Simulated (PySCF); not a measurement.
Bonds: Zr1-C2, Zr1-C3, Zr1-C4, Zr1-O5, O5-Si6. C2 carries H7, H8, H9; C3 carries H10, H11, H12; C4 carries H13, H14, H15; Si6 carries H16, H17, H18.

[PySCF 2.14: coordinates at the PBE0-D3(BJ)/def2-SVP level; GIAO PBE0/pcSseg-1 (def2-TZVP on Zr) shieldings; one averaged value for each set of equivalent atoms; in vacuum; scalar relativity only through the core potential; one computed conformer]

Referencing at the same level of theory: TMS for 13C and 1H and 29Si; H2O for 17O.

| atoms | nucleus | count | δ (ppm) |
| --- | --- | --- | --- |
| Si6 | 29Si | 1 | -37.0 |
| H7/H8/H9/H10/H11/H12/H13/H14/H15 | 1H | 9 | 0.74 |
| C2/C3/C4 | 13C | 3 | ? |
| O5 | 17O | 1 | 253.9 |
| H16/H17/H18 | 1H | 3 | ? |

Problem. Fill in the missing shifts.

Solution. 
- C2/C3/C4: 38.0 ppm, carbon bonded to Zr, 3 H
- H16/H17/H18: 5.20 ppm, hydrogen on a silicon bonded to O

Zr is described by an effective core potential, so it has no shielding of its own here; spin–orbit effects on the atoms bonded to it, which can be large, are absent, and the values of these neighbours are rough. Shifts are as computed, not scaled to solution data. Of 1309 compounds with measured shifts, 239 miss one by over three times the rms of a fit or turn the order of signals round; such compounds aren't used in these exercises. Unscaled 17O shifts of doubly bonded oxygen tend to come out too high, by tens of ppm or more. Experimental scales use liquid or dissolved standards, which lie at an offset from isolated H2O (liquid H2O: subtract about 36 ppm).

Cost: the PBE0/pcSseg-1 Zr:def2-TZVP NMR shielding run behind this (18 atoms in its input) took 35 s of wall time on one thread of Arm Neoverse V2, with a peak memory of 1.1 GiB. The host was shared with other jobs.
